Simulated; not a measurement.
Results of a calculation; reference values are marked as such.
Species: the gold ion Au4+. Configuration: [Xe] 4f14 5d7. Code: a radial shooting solver on a logarithmic mesh with Libxc functionals. Model: scalar-relativistic Kohn-Sham, PBE, spin-unpolarised, spherical densities, point nucleus.

Normalised radial functions P(r) = r R(r), r in bohr:

r	4d	5s	4f
0.001703	0.0001	0.1205	0.0000
0.001967	0.0002	0.1322	0.0000
0.002272	0.0002	0.1444	0.0000
0.002603	0.0003	0.1561	0.0000
0.003006	0.0005	0.1687	0.0000
0.003444	0.0007	0.1804	0.0000
0.003977	0.0011	0.1920	0.0000
0.004593	0.0015	0.2024	0.0000
0.005263	0.0022	0.2104	0.0000
0.006078	0.0033	0.2161	0.0000
0.007019	0.0048	0.2177	0.0000
0.008042	0.0068	0.2146	0.0001
0.009287	0.0100	0.2049	0.0001
0.01064	0.0142	0.1886	0.0002
0.01229	0.0206	0.1623	0.0003
0.01419	0.0296	0.1257	0.0005
0.01626	0.0415	0.0811	0.0008
0.01878	0.0590	0.0235	0.0013
0.02151	0.0815	-0.0395	0.0022
0.02484	0.1136	-0.1125	0.0036
0.02869	0.1564	-0.1870	0.0058
0.03287	0.2089	-0.2521	0.0092
0.03796	0.2793	-0.3065	0.0149
0.04384	0.3663	-0.3351	0.0237
0.05023	0.4635	-0.3283	0.0363
0.05801	0.5798	-0.2770	0.0562
0.06646	0.6964	-0.1834	0.0835
0.07676	0.8157	-0.0410	0.1248
0.08864	0.9136	0.1298	0.1826
0.1016	0.9658	0.2915	0.2560
0.1173	0.9537	0.4260	0.3571
0.1355	0.8475	0.4818	0.4842
0.1552	0.6449	0.4325	0.6272
0.1792	0.3203	0.2618	0.7982
0.2053	-0.0730	0.0090	0.9690
0.2371	-0.5393	-0.2991	1.1450
0.2739	-0.9945	-0.5639	1.2976
0.3138	-1.3500	-0.6929	1.4019
0.3624	-1.5889	-0.6401	1.4536
0.4151	-1.6548	-0.4011	1.4384
0.4794	-1.5592	0.0054	1.3553
0.5537	-1.3317	0.4747	1.2135
0.6344	-1.0503	0.8731	1.0419
0.7326	-0.7425	1.1575	0.8408
0.8461	-0.4735	1.2539	0.6406
0.9694	-0.2797	1.1785	0.4680
1.119	-0.1424	0.9725	0.3142
1.283	-0.0666	0.7245	0.2014
1.481	-0.0258	0.4708	0.1162
1.711	-0.0084	0.2692	0.0611
1.96	-0.0025	0.1400	0.0302
2.263	-0.0005	0.0604	0.0128
2.614	-0.0001	0.0221	0.0047
2.995	0.0000	0.0071	0.0016
3.459	0.0000	0.0018	0.0004
3.963	0.0000	0.0004	0.0001
4.576	0.0000	0.0001	0.0000

4d: eigenvalue -378.86 eV, 1 radial node at r = 0.201 bohr, <r> = 0.458 bohr, 90 % of the charge inside 0.684 bohr. 5s: eigenvalue -160.54 eV, 4 radial nodes at r = 0.0198, 0.0796, 0.206, 0.479 bohr, <r> = 0.921 bohr, 90 % of the charge inside 1.31 bohr. 4f: eigenvalue -134.02 eV, 0 radial nodes, <r> = 0.498 bohr, 90 % of the charge inside 0.799 bohr.

Timing: the calculation behind this took 0.2 s (wall time) on one thread (processor not recorded).
